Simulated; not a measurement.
Reactions of `CB(F)O[SiH3]`.

Program: an electronic-structure code. Geometries: PBE0-D4/def2-TZVP. ΔE: electronic, gas phase. CCSD(T)/CBS adds triple-zeta CCSD(T) − MP2 to the extrapolated MP2 energy (def2 sets, frozen cores). This one scheme is used for every species. DFT in def2-TZVPP. For Ge, Se outer-core shells are correlated without core-valence functions, which leaves a few kJ/mol of doubt a bond. Scalar relativity is left out up to krypton. One conformer a species, not always the lowest.

```json
{"reaction": "`CB(F)O[SiH3]` + `C=N` → `C=NB(C)F` + `O[SiH3]`", "PBE0-D4 (kcal/mol)": "13.9", "MP2/CBS(def2) (kcal/mol)": "15.4", "CCSD(T)/CBS(def2) (kcal/mol)": "16.4"}
{"reaction": "`CB(F)O[SiH3]` + `O[SiH2]S` → `CO[SiH2]S` + `FBO[SiH3]`", "PBE0-D4 (kcal/mol)": "27.5", "MP2/CBS(def2) (kcal/mol)": "28.3", "CCSD(T)/CBS(def2) (kcal/mol)": "27.3"}
{"reaction": "`CB(F)O[SiH3]` + `CB(N)[SiH3]` → `NB([SiH3])C[SiH3]` + `CB(O)F`", "PBE0-D4 (kcal/mol)": "16.1", "MP2/CBS(def2) (kcal/mol)": "18.6", "CCSD(T)/CBS(def2) (kcal/mol)": "18.6"}
{"reaction": "`CB(F)O[SiH3]` + BH₃ → `BB(C)F` + `O[SiH3]`", "PBE0-D4 (kcal/mol)": "38.2", "MP2/CBS(def2) (kcal/mol)": "41.5", "CCSD(T)/CBS(def2) (kcal/mol)": "40.4"}
{"reaction": "`CB(F)O[SiH3]` + H₂Se → `CB(F)[SeH]` + `O[SiH3]`", "PBE0-D4 (kcal/mol)": "17.6", "MP2/CBS(def2) (kcal/mol)": "17.0", "CCSD(T)/CBS(def2) (kcal/mol)": "18.4"}
{"reaction": "`CB(F)O[SiH3]` + `[CH2]1[SiH2][GeH2]1` → `[SiH3][SiH]1[CH2][GeH2]1` + `CB(O)F`", "PBE0-D4 (kcal/mol)": "12.4", "MP2/CBS(def2) (kcal/mol)": "17.6", "CCSD(T)/CBS(def2) (kcal/mol)": "16.7"}
{"reaction": "`CB(F)O[SiH3]` + `CO[SiH2]S[SiH3]` → `COB(F)O[SiH3]` + `C[SiH2]S[SiH3]`", "PBE0-D4 (kcal/mol)": "-6.1", "MP2/CBS(def2) (kcal/mol)": "-4.6", "CCSD(T)/CBS(def2) (kcal/mol)": "-5.1"}
{"reaction": "`CB(F)O[SiH3]` + `Clc1ccsc1` → `CB(Cl)O[SiH3]` + `Fc1ccsc1`", "PBE0-D4 (kcal/mol)": "17.1", "MP2/CBS(def2) (kcal/mol)": "21.0", "CCSD(T)/CBS(def2) (kcal/mol)": "19.2"}
{"reaction": "`CB(F)O[SiH3]` + `CCB(F)F` → `FB(F)[SiH3]` + `CCOB(C)F`", "PBE0-D4 (kcal/mol)": "43.6", "MP2/CBS(def2) (kcal/mol)": "49.7", "CCSD(T)/CBS(def2) (kcal/mol)": "46.7"}
{"reaction": "`CB(F)O[SiH3]` + `CC(O)S` → `CB(S)O[SiH3]` + `CC(O)F`", "PBE0-D4 (kcal/mol)": "13.6", "MP2/CBS(def2) (kcal/mol)": "16.9", "CCSD(T)/CBS(def2) (kcal/mol)": "16.2"}
```

Largest T1 diagnostic: 0.014, for `FB(F)[SiH3]`.

Wall times of runs on species here (3 to 15 atoms): PBE0-D4/def2-TZVPP single point (28 runs), 0.45 to 10 s each on 2 to 4 threads, plus one NVIDIA H100 GPU for one of the runs; PBE0-D4/def2-TZVP relaxation (28 runs), 2 to 75 s each on 2 to 4 threads, plus one NVIDIA H100 GPU for 3 of the runs; CCSD(T)/def2-TZVPP single point (28 runs), 0.85 s to 12 min each on 2 to 4 threads, plus one NVIDIA H100 GPU for 4 of the runs; PBE0-D4/def2-TZVP vibrational analysis (25 runs), 3.5 s to 3.9 min each on 2 to 4 threads, plus one NVIDIA H100 GPU for 2 of the runs. They ran on various AMD EPYC, Arm Neoverse and Intel Xeon processors (where recorded). Some hosts and some GPUs were shared, and the program was a development build.
